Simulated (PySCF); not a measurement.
A species of formula C8H11NO has this rotational fingerprint, computed with PBE0/pcSseg-1 in PySCF (dipole) on a GFN2-xTB geometry, gas phase:

| Quantity | Value |
| --- | --- |
| Rotational constants | A = 2751, B = 805.3, C = 658.9 MHz |
| Dipole components | \|μa\| = 2.29 D, \|μb\| = 1.13 D, \|μc\| = 0.64 D |
| Inertial defect | -44.26 u·Å² |
| κ | -0.86 |

Problem. Which candidate fits, each taken in the one conformer that was computed?
A. `[CH3:1][CH2:2][CH2:3][c:4]1[cH:5][cH:6][n+:7]([O-:8])[cH:9][cH:10]1` with C1–C2–C3–C4 180°, C2–C3–C4–C5 89°
B. `[CH3:1][O:2][c:3]1[cH:4][cH:5][cH:6][c:7]([CH2:8][NH2:9])[cH:10]1` with C1–O2–C3–C4 2°, C6–C7–C8–N9 89°, C7–C8–N9–H 59° and -58° (3-methoxybenzylamine)
C. `[cH:1]1[cH:2][o:3][c:4]([N:5]2[CH2:6][CH2:7][CH2:8][CH2:9]2)[cH:10]1` with O3–C4–N5–C6 13°, C4–N5–C6–C7 170°, N5–C6–C7–C8 -36°, C6–C7–C8–C9 38°, C7–C8–C9–N5 -26°
D. `[CH3:1][C:2](=[O:3])[NH:4][C@:5]12[CH2:6][C@@H:7]3[C@H:8]([CH2:9]1)[C@H:10]23` with C1–C2–N4–C5 180°, C2–N4–C5–C6 -174°

Solution. B. It is COc1cccc(CN)c1, an asymmetric top, point group C1. The candidates at the same level (rigid rotor, commonest isotopes):

```json
{"SMILES": "c1coc(N2CCCC2)c1", "A (MHz)": "3887", "B (MHz)": "865.7", "C (MHz)": "733.3", "μa (D)": "2.00", "μb (D)": "0.28", "μc (D)": "0.41", "Δ (u·Å²)": "-24.59", "point group": "C1", "rotor": "near-prolate asymmetric top"}
{"SMILES": "CC(=O)N[C@]12C[C@@H]3[C@H](C1)[C@@H]32", "A (MHz)": "3309", "B (MHz)": "942.3", "C (MHz)": "845.6", "μa (D)": "0.28", "μb (D)": "3.43", "μc (D)": "0.17", "Δ (u·Å²)": "-91.38", "point group": "C1", "rotor": "near-prolate asymmetric top"}
{"SMILES": "CCCc1cc[n+]([O-])cc1", "A (MHz)": "4355", "B (MHz)": "627.1", "C (MHz)": "583.1", "μa (D)": "4.64", "μb (D)": "0.00", "μc (D)": "0.70", "Δ (u·Å²)": "-55.24", "point group": "Cs", "rotor": "near-prolate asymmetric top"}
{"SMILES": "COc1cccc(CN)c1", "A (MHz)": "2751", "B (MHz)": "805.3", "C (MHz)": "658.9", "μa (D)": "2.29", "μb (D)": "1.13", "μc (D)": "0.64", "Δ (u·Å²)": "-44.26", "point group": "C1", "rotor": "asymmetric top"}
```

`CC(=O)N[C@]12C[C@@H]3[C@H](C1)[C@@H]32` has C 28 % too high; `c1coc(N2CCCC2)c1` has A 41 % too high; `CCCc1cc[n+]([O-])cc1` has A 58 % too high. No structure here is proved a minimum.

Run times: 4 timed runs behind this (PBE0/pcSseg-1 NMR shielding; inputs of 21 atoms) took 40 to 92 s of wall time each, on one thread of Arm Neoverse N1 (where recorded). Some hosts were shared with other jobs.
